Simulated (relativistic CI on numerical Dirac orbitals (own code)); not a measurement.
## Calculated levels, No34+

Computed by Dirac-Coulomb-Breit CI, orbitals from a KLI potential per configuration, model QED (radiative potential, 1s self-energy scaled to tabulated hydrogen-like ionisation energies), unscaled Slater integrals (own radial code, finite nucleus).

Configurations in the expansion (outside the closed core [Kr] 4d10 4f14): 5s²5p⁶, 5s²5p⁵5d, 5s²5p⁵5f, 5s5p⁶5d, 5s²5p⁵5g, 5s5p⁶5f, 5s²5p⁵6s, 5s5p⁶5g, 5p⁶5d², 5p⁵5d³, 5p⁵5d²5f, 5p⁵5d²5g, 5p⁵5d²6s. Double excitations out of closed p, d and f shells are left out; levels of such configurations are missing from the list, as are those of other unlisted configurations, and high levels can miss mixing partners.

```tsv
No.	Configuration	Term	J	E (Ry)	%	Lifetime (s)	jj configuration (%)
1	5s²5p⁶	¹S	0	0.0000	100		closed (100)
2	5s²5p⁵5d	³P°	0	9.4263	100		5p3/2^3 5d3/2 (100)
3	5s²5p⁵5d	³P°	1	9.7195	70	1.07e-10	5p3/2^3 5d3/2 (95)
4	5s²5p⁵5d	³F°	3	9.8535	56	1.81e-02	5p3/2^3 5d3/2 (100)
5	5s²5p⁵5d	³D°	2	9.9278	54	7.31e-03	5p3/2^3 5d3/2 (100)
6	5s²5p⁵5d	³F°	4	11.3554	100	1.99e-05	5p3/2^3 5d5/2 (100)
7	5s²5p⁵5d	¹D°	2	11.5005	47	1.09e-05	5p3/2^3 5d5/2 (100)
8	5s²5p⁵5d	³D°	3	11.7961	69	1.07e-05	5p3/2^3 5d5/2 (100)
9	5s²5p⁵5d	¹P°	1	12.8262	53	7.09e-13	5p3/2^3 5d5/2 (94)
10	5s²5p⁵5d	³F°	2	19.6684	73	3.69e-08	5p1/2 5p3/2^4 5d3/2 (100)
11	5s²5p⁵5d	¹P°	1	20.7097	46	2.35e-13	5p1/2 5p3/2^4 5d3/2 (98)
12	5s²5p⁵5d	³P°	2	21.4331	45	3.60e-08	5p1/2 5p3/2^4 5d5/2 (100)
13	5s²5p⁵5d	³F°	3	21.5550	42	3.55e-08	5p1/2 5p3/2^4 5d5/2 (100)
14	5s²5p⁵5f	³D	1	23.7244	93	1.50e-12	5p3/2^3 5f5/2 (93)
15	5s²5p⁵5f	³D	2	24.0414	69	1.19e-12	5p3/2^3 5f5/2 (78)
16	5s²5p⁵5f	³G	4	24.2187	56	8.36e-13	5p3/2^3 5f5/2 (100)
17	5s²5p⁵5f	³F	3	24.3563	57	8.38e-13	5p3/2^3 5f5/2 (94)
18	5s²5p⁵5f	³G	5	24.5027	100	1.04e-12	5p3/2^3 5f7/2 (100)
19	5s²5p⁵5f	¹F	3	24.6226	53	1.15e-12	5p3/2^3 5f7/2 (93)
20	5s²5p⁵5f	³F	4	24.8753	69	1.01e-12	5p3/2^3 5f7/2 (100)
21	5s²5p⁵5f	¹D	2	25.0864	62	1.14e-12	5p3/2^3 5f7/2 (79)
22	5s5p⁶5d	³D	1	27.1515	93	2.77e-13	5s 5d3/2 (93)
23	5s5p⁶5d	³D	2	27.2391	67	3.37e-13	5s 5d3/2 (94)
24	5s²5p⁵6s	³P°	2	27.6724	100	3.07e-09	5p3/2^3 6s (100)
25	5s²5p⁵6s	¹P°	1	27.8030	66	4.01e-13	5p3/2^3 6s (100)
26	5s5p⁶5d	³D	3	28.6690	97	3.59e-13	5s 5d5/2 (97)
27	5s5p⁶5d	¹D	2	29.0697	71	3.62e-13	5s 5d5/2 (97)
28	5s²5p⁵5f	³G	3	34.1416	72	8.26e-13	5p1/2 5p3/2^4 5f5/2 (100)
29	5s²5p⁵5f	³F	2	34.5198	44	7.97e-13	5p1/2 5p3/2^4 5f5/2 (100)
30	5s²5p⁵5f	³D	3	34.6601	52	8.28e-13	5p1/2 5p3/2^4 5f7/2 (99)
```

Energies count from the lowest computed level; ° marks odd parity; lifetimes are radiative, by E1, M1, E2, M2, E3 decay to levels of this space only; some are left blank where a channel outside the calculation adds to the decay or the decay crosses a small, uncertain gap. Filled j subshells are mostly left out of the jj labels.

The mean weight of the leading LS term, summed over parents, in these 30 levels is 69 %, and that of the leading jj configuration (from the same eigenvectors) 97 %, so jj coupling describes them better and the LS labels are nominal.

At this charge energies of transitions that change n are usually good to better than 1 %, and those within a shell (Δn = 0) to a few per cent.

LS names give the leading component of a level, which can be under half, so a name can repeat, a term be missing and a line seem to break the LS rules.

Timing: the run behind this took 2.3 s (wall time) on one thread of AMD EPYC 7R43 (Zen 3). The host was shared with other jobs.
